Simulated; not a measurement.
System: SrO, charge 0, singlet. SrO (SMILES [Sr]=[O]).
B3LYP-D3(BJ)/def2-TZVP minimum from the program:
```xyz
2

Sr     0.0000     0.0000    -0.3369
O      0.0000     0.0000     1.6002
```
Charge 0, spin multiplicity 1.

Quantity: atomisation energy (electronic, to ground-state atoms), in kJ/mol. Open shells are spin-unrestricted; no spin-orbit coupling. Correlated methods leave the cores frozen (noble-gas shells, and filled d and f shells in the p block). Past Kr the def2 sets carry scalar-relativistic core potentials. CBS(X,Y): correlation extrapolated as X^-3, Hartree-Fock from the larger set. A bracket is a step between two methods taken in the basis named. Where a partner has so few electrons that a lower coupled-cluster level is exact, that level stands in. The T1 diagnostic of OSr ([O]=[Sr], singlet) reaches 0.046 in the sets run. The restricted determinant of Sr ([Sr], singlet) is unstable towards broken spin symmetry in at least one set run.

CCSD(T)/CBS(def2-TZVPP,def2-QZVPP) + [CCSDT(Q) - CCSD(T)]/def2-QZVPP + [CCSDTQ - CCSDT(Q)]/def2-SVP gives 389.2 kJ/mol. With the noble-gas shells frozen, this leaves out the correlation of the 4s and 4p electrons of Sr, which can matter for this bond, so differences from it are not errors against experiment.

Task: How far off this value is PBE/def2-TZVPD, in which direction, and what are the differences of these levels from it: r2SCAN/def2-TZVPD, B3LYP/def2-TZVPD, PBE0/def2-TZVPD, wB97M-V/def2-TZVPD, B2PLYP/def2-TZVPD, CCSD(T)/CBS(def2-TZVPP,def2-QZVPP)?

Result: PBE gives 468.2 kJ/mol, 79.0 kJ/mol above it. Differences of the others: r2SCAN/def2-TZVPD 58.0; B3LYP/def2-TZVPD 4.5; PBE0/def2-TZVPD 4.9; wB97M-V/def2-TZVPD -14.7; B2PLYP/def2-TZVPD 15.4; CCSD(T)/CBS(def2-TZVPP,def2-QZVPP) 0.8 kJ/mol.
